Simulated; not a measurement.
The same ligand exchange along the group B, Al, Ga, In.

Computed with an electronic-structure code on PBE0-D4/def2-TZVP structures; ΔE is electronic, products minus reactants. CBS: MP2 limit from def2 TZ/QZ plus the TZ coupled-cluster correction, frozen cores. This one scheme is used for every species. Functionals use def2-TZVPP. def2 core potentials past Kr. For Ga, In outer-core shells are correlated without core-valence functions, which leaves a few kJ/mol of doubt a bond. Scalar relativity is left out up to krypton. One conformer a species, not always the lowest.

| reaction | PBE0-D4 (kcal/mol) | CCSD/CBS(def2) (kcal/mol) |
| --- | --- | --- |
| `OB(O)O[SiH3]` + `CN[SiH](O)O` → `CN([SiH3])[SiH](O)O` + `OB(O)O` | 8.3 | 10.3 |
| `[OH][Al]([OH])[O][SiH3]` + `CN[SiH](O)O` → `CN([SiH3])[SiH](O)O` + `[OH][Al]([OH])[OH]` | 13.1 | 14.9 |
| `[OH][Ga]([OH])[O][SiH3]` + `CN[SiH](O)O` → `CN([SiH3])[SiH](O)O` + `[OH][Ga]([OH])[OH]` | 11.0 | 12.8 |
| `[OH][In]([OH])[O][SiH3]` + `CN[SiH](O)O` → `CN([SiH3])[SiH](O)O` + `[OH][In]([OH])[OH]` | 10.9 | 13.2 |

Give the CCSD(T)/CBS values in the same order. (Best estimate.)

Computed: 9.4, 13.8, 11.8, 12.4 kcal/mol.

Largest T1 diagnostic: 0.017, for `[OH][In]([OH])[OH]`.

Wall times of runs on species here: PBE0-D4/def2-TZVP vibrational analysis (5 runs), 31 s to 4.6 min each. They ran on 2 to 4 threads of various AMD EPYC, Arm Neoverse and Intel Xeon processors (where recorded). Some shared hosts; development build.
